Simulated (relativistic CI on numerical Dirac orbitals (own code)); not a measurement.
Slater and spin-orbit integrals, Bh LI

Calculated at this level of theory: Dirac-Coulomb-Breit CI, KLI orbitals optimised for each configuration, model QED (radiative potential, 1s self-energy scaled to tabulated hydrogen-like ionisation energies), unscaled Slater integrals (own radial code, finite nucleus).

Slater integrals F^k, G^k are unscaled and averaged over j, outside the closed core [Ar] 3d10; ζ comes from projecting the Hamiltonian with its Breit term on Σ l·s of the shell.

- 4s²4p⁶4d¹⁰4f¹¹: F^2(4f,4f) = 417150, F^4(4f,4f) = 272990, F^6(4f,4f) = 200000, ζ(4f) = 69665 cm⁻¹; <r>(4f) = 0.2537, <r^2>(4f) = 0.07335 (bohr units).
- 4s²4p⁶4d⁹4f¹²: ζ(4d) = 334320, F^2(4f,4f) = 416620, F^4(4f,4f) = 272620, F^6(4f,4f) = 199720, F^2(4d,4f) = 369530, F^4(4d,4f) = 239690, G^1(4d,4f) = 375880, G^3(4d,4f) = 259540, G^5(4d,4f) = 190760, ζ(4f) = 69277 cm⁻¹; <r>(4d) = 0.2716, <r^2>(4d) = 0.08461, <r>(4f) = 0.254, <r^2>(4f) = 0.07351 (bohr units).
- 4s²4p⁶4d¹⁰4f¹⁰5s: F^2(4f,4f) = 419500, F^4(4f,4f) = 274630, F^6(4f,4f) = 201230, ζ(4f) = 70562, G^3(4f,5s) = 59521 cm⁻¹; <r>(4f) = 0.2525, <r^2>(4f) = 0.07263, <r>(5s) = 0.4422, <r^2>(5s) = 0.2186 (bohr units).

Averages of the first 10 configurations, taken without configuration mixing, which lowers the lowest level and can move excited configurations by several eV; other configurations of the list can lie among them:

```json
{"Configuration": "4s²4p⁶4d¹⁰4f¹¹", "Parity": "odd", "States": "364", "Average energy above the lowest level (eV)": "50.2"}
{"Configuration": "4s²4p⁶4d⁹4f¹²", "Parity": "even", "States": "910", "Average energy above the lowest level (eV)": "551.8"}
{"Configuration": "4s²4p⁶4d¹⁰4f¹⁰5s", "Parity": "even", "States": "2002", "Average energy above the lowest level (eV)": "485.9"}
{"Configuration": "4s²4p⁶4d⁸4f¹³", "Parity": "odd", "States": "630", "Average energy above the lowest level (eV)": "1057.3"}
{"Configuration": "4s²4p⁶4d¹⁰4f⁹5s²", "Parity": "odd", "States": "2002", "Average energy above the lowest level (eV)": "938.7"}
{"Configuration": "4s²4p⁵4d¹⁰4f¹²", "Parity": "odd", "States": "546", "Average energy above the lowest level (eV)": "1160.6"}
{"Configuration": "4s²4p⁶4d¹⁰4f¹⁰5p", "Parity": "odd", "States": "6006", "Average energy above the lowest level (eV)": "738.0"}
{"Configuration": "4s²4p⁶4d¹⁰4f¹⁰5d", "Parity": "even", "States": "10010", "Average energy above the lowest level (eV)": "992.1"}
{"Configuration": "4s²4p⁴4d¹⁰4f¹³", "Parity": "odd", "States": "210", "Average energy above the lowest level (eV)": "2272.4"}
{"Configuration": "4s4p⁶4d¹⁰4f¹²", "Parity": "even", "States": "182", "Average energy above the lowest level (eV)": "1784.6"}
```

The calculation behind this took 3.3 s of wall time on one thread (processor not recorded).
